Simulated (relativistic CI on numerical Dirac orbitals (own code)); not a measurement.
Method of calculation: Dirac-Coulomb-Breit CI, KLI orbitals optimised for each configuration, model QED (radiative potential, 1s self-energy scaled to tabulated hydrogen-like ionisation energies), unscaled Slater integrals (own radial code, finite nucleus).

The strongest absorption lines from the ground level of an ion, among the configurations computed and to levels below about 610 eV (vacuum wavelength in Å, gf): 22.778 (2.3), 23.878 (2.8), 34.836 (5.8), 36.783 (2.3), 39.704 (0.6), 39.877 (0.59), 41.081 (0.62), 41.967 (0.68).

**Question.** Which ion is it?
A. Pa53+
B. Fr49+
C. Bi45+
D. Es61+

**Answer.** A. Pa53+ has 38 electrons and the ground level 4s2.4p6.4d2 3F_2; the strongest line goes to 4s2.4p6.4d.4f 3G°_3. The pattern of lines fixes the number of electrons, and along that sequence the line energies rise steadily with the charge (about as its square where n changes within one kind of shell, about linearly where n is kept but much faster in heavy ions where fine structure, which grows about as Z⁴, sets the gap, and irregularly where shells cross), which fixes Z. Configurations outside the model, such as inner-shell arrays, can give stronger lines. At this charge energies of transitions that change n are usually good to better than 1 %, and those within a shell (Δn = 0) to a few per cent.

LS names give the leading component of a level, which can be under half, so a name can repeat, a term be missing and a line seem to break the LS rules.

Time and hardware: the run behind this took 1.4 s of wall time on one thread of Arm Neoverse V1. The host was shared with other jobs.
